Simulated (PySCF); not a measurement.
C₄H₁₄Al₂, singlet, at a GFN2-xTB geometry (such geometries of metal compounds can be far from the true shape); PBE/6-31G (PySCF).

PySCF was given this input:
```python
from pyscf import gto, scf, dft

mol = gto.Mole()
mol.atom = '''
    Al    1.360684   -0.008744    0.082393
    Al   -1.361678    0.007916   -0.084254
    H     0.006617    1.187803   -0.007660
    C     2.194728   -0.020865    1.883659
    H     1.901898   -0.900298    2.469786
    H     1.910190    0.853828    2.480638
    H     3.289876   -0.025676    1.838105
    C     2.124197   -0.003307   -1.747907
    H     2.738292   -0.872296   -2.006017
    H     2.718566    0.881117   -2.000523
    H     1.268493   -0.010218   -2.438791
    H    -0.007187   -1.188301    0.001226
    C    -2.115847    0.033585    1.749704
    H    -2.732322   -0.830571    2.018196
    H    -2.704405    0.922646    1.999432
    H    -1.255756    0.027625    2.435194
    C    -2.202096   -0.008716   -1.882451
    H    -1.931956   -0.902823   -2.457162
    H    -1.898381    0.850620   -2.492144
    H    -3.296892    0.013135   -1.834115
'''
mol.basis = '6-31g'
mol.charge = 0
mol.spin = 0
mol.verbose = 4
mol.build()

mf = dft.RKS(mol)
mf.xc = 'pbe'
mf.kernel()
```

The log (banner, timings and long lists left out):

```
PySCF version 2.14.0

[INPUT] verbose = 4
[INPUT] num. atoms = 20
[INPUT] num. electrons = 64
[INPUT] charge = 0
[INPUT] spin (= nelec alpha-beta = 2S) = 0
[INPUT] symmetry False subgroup None
[INPUT] Mole.unit = angstrom
[INPUT] Symbol           X                Y                Z      unit          X                Y                Z       unit  Magmom
[INPUT]  1 Al     1.360684000000  -0.008744000000   0.082393000000 AA    2.571320102078  -0.016523765233   0.155700204581 Bohr   0.0
[INPUT]  2 Al    -1.361678000000   0.007916000000  -0.084254000000 AA   -2.573198489846   0.014959072002  -0.159216984899 Bohr   0.0
[INPUT]  3 H      0.006617000000   1.187803000000  -0.007660000000 AA    0.012504317766   2.244622359937  -0.014475302114 Bohr   0.0
[INPUT]  4 C      2.194728000000  -0.020865000000   1.883659000000 AA    4.147434837914  -0.039429135589   3.559599622072 Bohr   0.0
[INPUT]  5 H      1.901898000000  -0.900298000000   2.469786000000 AA    3.594066336858  -1.701316650494   4.667219126285 Bohr   0.0
[INPUT]  6 H      1.910190000000   0.853828000000   2.480638000000 AA    3.609735945883   1.613501077485   4.687726434189 Bohr   0.0
[INPUT]  7 H      3.289876000000  -0.025676000000   1.838105000000 AA    6.216964623780  -0.048520607974   3.473515038194 Bohr   0.0
[INPUT]  8 C      2.124197000000  -0.003307000000  -1.747907000000 AA    4.014150564623  -0.006249324294  -3.303065521210 Bohr   0.0
[INPUT]  9 H      2.738292000000  -0.872296000000  -2.006017000000 AA    5.174621929088  -1.648400539554  -3.790822731222 Bohr   0.0
[INPUT] 10 H      2.718566000000   0.881117000000  -2.000523000000 AA    5.137345191554   1.665069813698  -3.780440575893 Bohr   0.0
[INPUT] 11 H      1.268493000000  -0.010218000000  -2.438791000000 AA    2.397104360928  -0.019309221541  -4.608647065054 Bohr   0.0
[INPUT] 12 H     -0.007187000000  -1.188301000000   0.001226000000 AA   -0.013581461657  -2.245563443547   0.002316804229 Bohr   0.0
[INPUT] 13 C     -2.115847000000   0.033585000000   1.749704000000 AA   -3.998371351483   0.063466451894   3.306461359056 Bohr   0.0
[INPUT] 14 H     -2.732322000000  -0.830571000000   2.018196000000 AA   -5.163340264124  -1.569551717006   3.813837705693 Bohr   0.0
[INPUT] 15 H     -2.704405000000   0.922646000000   1.999432000000 AA   -5.110584779904   1.743548249925   3.778378884691 Bohr   0.0
[INPUT] 16 H     -1.255756000000   0.027625000000   2.435194000000 AA   -2.373034919279   0.052203684191   4.601849720184 Bohr   0.0
[INPUT] 17 C     -2.202096000000  -0.008716000000  -1.882451000000 AA   -4.161358340000  -0.016470852902  -3.557316832914 Bohr   0.0
[INPUT] 18 H     -1.931956000000  -0.902823000000  -2.457162000000 AA   -3.650867724710  -1.706088208958  -4.643363223689 Bohr   0.0
[INPUT] 19 H     -1.898381000000   0.850620000000  -2.492144000000 AA   -3.587420170078   1.607438836078  -4.709469622978 Bohr   0.0
[INPUT] 20 H     -3.296892000000   0.013135000000  -1.834115000000 AA   -6.230222942270   0.024821552646  -3.465975030957 Bohr   0.0

nuclear repulsion = 329.996121521828
number of shells = 62
number of NR pGTOs = 236
number of NR cGTOs = 90
basis = 6-31g
ecp = {}

******** <class 'pyscf.dft.rks.RKS'> ********
method = RKS
initial guess = minao
damping factor = 0
level_shift factor = 0
DIIS = <class 'pyscf.scf.diis.CDIIS'>
diis_start_cycle = 1
diis_space = 8
diis_damp = 0
SCF conv_tol = 1e-09
SCF conv_tol_grad = None
SCF max_cycles = 50
direct_scf = True
direct_scf_tol = 1e-13
XC library pyscf.dft.libxc version 7.1.2
    S. Lehtola, C. Steigemann, M. J. T. Oliveira, and M. A. L. Marques,  SoftwareX 7, 1–5 (2018)
XC functionals = pbe
    J. P. Perdew, K. Burke, and M. Ernzerhof,  Phys. Rev. Lett. 77, 3865 (1996)
    J. P. Perdew, K. Burke, and M. Ernzerhof,  Phys. Rev. Lett. 78, 1396 (1997)
    J. P. Perdew, K. Burke, and M. Ernzerhof,  Phys. Rev. Lett. 77, 3865 (1996)
    J. P. Perdew, K. Burke, and M. Ernzerhof,  Phys. Rev. Lett. 78, 1396 (1997)
radial grids:
    Treutler-Ahlrichs [JCP 102, 346 (1995); DOI:10.1063/1.469408] (M4) radial grids

becke partition: Becke, JCP 88, 2547 (1988); DOI:10.1063/1.454033
pruning grids: <function nwchem_prune>
grids dens level: 3
symmetrized grids: False
atomic radii adjust function: <function treutler_atomic_radii_adjust>
small_rho_cutoff = 0
Set gradient conv threshold to 3.16228e-05
Initial guess from minao.
tot grids = 232144
init E= -644.771459733102
  HOMO = -0.318458700836123  LUMO = -0.0678440861660135  gap/eV = 6.81957
cycle= 1 E= -644.895289446212  delta_E= -0.124  |g|= 0.914  |ddm|= 3.63
  HOMO = -0.136437646420059  LUMO = -0.0196748704433867  gap/eV = 3.17728
cycle= 2 E= -644.55153798995  delta_E= 0.344  |g|= 1.37  |ddm|= 2.36
  HOMO = -0.235103897275899  LUMO = -0.0284007723931365  gap/eV = 5.62468
cycle= 3 E= -645.125812703616  delta_E= -0.574  |g|= 0.0476  |ddm|= 1.59
  HOMO = -0.234656858925033  LUMO = -0.0332337351793401  gap/eV = 5.48100
cycle= 4 E= -645.126733396831  delta_E= -0.000921  |g|= 0.0142  |ddm|= 0.128
  HOMO = -0.233097835391933  LUMO = -0.0311315683076447  gap/eV = 5.49578
cycle= 5 E= -645.126836468975  delta_E= -0.000103  |g|= 0.0031  |ddm|= 0.0349
  HOMO = -0.233363730709233  LUMO = -0.0313205273223405  gap/eV = 5.49788
cycle= 6 E= -645.126839205445  delta_E= -2.74e-06  |g|= 0.00132  |ddm|= 0.0051
  HOMO = -0.233379076850032  LUMO = -0.0313702720305977  gap/eV = 5.49694
cycle= 7 E= -645.126839690804  delta_E= -4.85e-07  |g|= 0.000184  |ddm|= 0.00157
  HOMO = -0.233373964133951  LUMO = -0.0313559731973432  gap/eV = 5.49719
cycle= 8 E= -645.126839703507  delta_E= -1.27e-08  |g|= 2.45e-05  |ddm|= 0.000352
  HOMO = -0.233377227602507  LUMO = -0.0313599221276202  gap/eV = 5.49717
cycle= 9 E= -645.126839703772  delta_E= -2.65e-10  |g|= 4.08e-06  |ddm|= 5.76e-05
  HOMO = -0.233377583494428  LUMO = -0.0313595917112302  gap/eV = 5.49719
Extra cycle  E= -645.126839703769  delta_E= 2.73e-12  |g|= 4.74e-06  |ddm|= 1.4e-05
converged SCF energy = -645.126839703769
```
